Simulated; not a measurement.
A set of 12 reactions (substitution), with CCSD(T)/CBS values in kJ/mol:

| reaction | ΔE |
| --- | --- |
| `OB([SiH3])CF` + HI → `OB([SiH3])CI` + H–F | -75.8 |
| `BC(O)[SiH3]` + `O[SiH3]` → `OC([SiH3])O[SiH3]` + BH₃ | 79.7 |
| `CO[Si@H](Cl)[Si@H](O)Cl` + `CB(F)[SeH]` → `C[Se]B(C)F` + `O[Si@@H](Cl)[Si@@H](O)Cl` | -47.2 |
| `[CH3][Zn][CH2]S` + H–F → `[CH3][Zn][CH2]F` + H₂S | 64.4 |
| `BCCCCl` + CH₃OH → `COCCCl` + `BC` | 31.1 |
| `CBB(C)F` + `[SiH3]BN[SiH3]` → `CN([SiH3])B[SiH3]` + `CBBF` | 86.8 |
| `N=C(Br)C=O` + HCl → `N=C(Cl)Br` + `C=O` | 62.7 |
| `CCCC=O` + `Cl[SiH2][NH][GeH3]` → `CC[N]([GeH3])[SiH2]Cl` + `CC=O` | 30.1 |
| `C[O][W]([NH2])(=[O])=[S]` + `C=C[Si](N)(O)Cl` → `C=C[Si](N)(Cl)OC` + `[NH2][W](=[O])([OH])=[S]` | 10.6 |
| `BC1[SiH2][Se]1` + H–F → `FC1[SiH2][Se]1` + BH₃ | 157.0 |
| `C#[C][Al]([CH3])[C]#C` + H–F → `C#CF` + `C#[C][AlH][CH3]` | 216.7 |
| `C=C[Te][SiH2]C` + `C[O][Al]([OH])[Cl]` → `C[O][Al]([Cl])[O]C` + `C=C[Te][SiH3]` | 109.0 |

Isolated molecules relaxed with PBE0-D4/def2-TZVP; ΔE leaves out vibrations. CCSD(T)/CBS is the MP2 limit (def2-TZVPP, def2-QZVPP) plus CCSD(T) − MP2 in def2-TZVPP, frozen cores. This one scheme is used for every species. Functionals use def2-TZVPP. def2 core potentials past Kr. For Br, Ge, I, Se, Te, W outer-core shells are correlated without core-valence functions, which leaves a few kJ/mol of doubt a bond. Scalar relativity is left out up to krypton. Each species was taken in one conformer, which may not be the lowest.

(1) Give the mean, mean absolute and largest difference (level minus CCSD(T)/CBS, kJ/mol) for: PBE-D4, r2SCAN-D4, PBE0-D4, ωB97X-V, ωB97M-V, B2PLYP, r2SCAN, PBE0, CCSD(T)/def2-TZVPP, HF/def2-QZVPP, MP2/def2-QZVPP, HF/CBS(def2), MP2/CBS(def2), CCSD/CBS(def2). (An estimate is asked.)

The largest T1 diagnostic in the set is 0.022, for `[NH2][W](=[O])([OH])=[S]` (customary mark 0.02).

CCSD(T)/CBS is a level of theory with its own doubt, and the functionals carry their triple-zeta basis error, so these figures describe this set and don't rank the functionals.

## Answers

(1) The program gave:
```
             level  mean  mean absolute  largest
            PBE-D4  -3.7            8.6    -31.4
         r2SCAN-D4  -1.5            7.8    -19.6
           PBE0-D4  -1.6            6.1    -24.2
           ωB97X-V  -4.7           10.7     28.2
           ωB97M-V  -2.3            7.5     22.5
            B2PLYP  -2.8            8.0     20.6
            r2SCAN  -1.4            8.6     21.4
              PBE0  -1.4            8.8    -27.6
CCSD(T)/def2-TZVPP  -1.4            4.0      9.2
     HF/def2-QZVPP  -5.2           18.6     45.4
    MP2/def2-QZVPP   2.2            6.1    -14.4
      HF/CBS(def2)  -5.2           18.6     45.3
     MP2/CBS(def2)   2.8            7.5    -18.1
    CCSD/CBS(def2)   0.0            2.3      6.8
```

Wall-clock times of runs on species here (2 to 16 atoms): PBE-D4/def2-TZVPP single point (44 runs), 0.2 to 8 s each on 2 to 4 threads, plus one NVIDIA H100 GPU for 8 of the runs; B97M-V/def2-TZVPP single point (27 runs), 0.45 to 18 s each on 2 to 4 threads, plus one NVIDIA H100 GPU for 3 of the runs; MP2/def2-QZVPP single point (31 runs), 3.5 to 51 s each on 2 to 4 threads, plus one NVIDIA H100 GPU for 8 of the runs; PBE0-D4/def2-TZVP vibrational analysis (27 runs), 1.2 s to 5.4 min each on 2 to 4 threads, plus one NVIDIA H100 GPU for 3 of the runs. They ran on various AMD EPYC, Arm Neoverse and Intel Xeon processors (where recorded). Some hosts and some GPUs were shared with other jobs. The program was a development build.
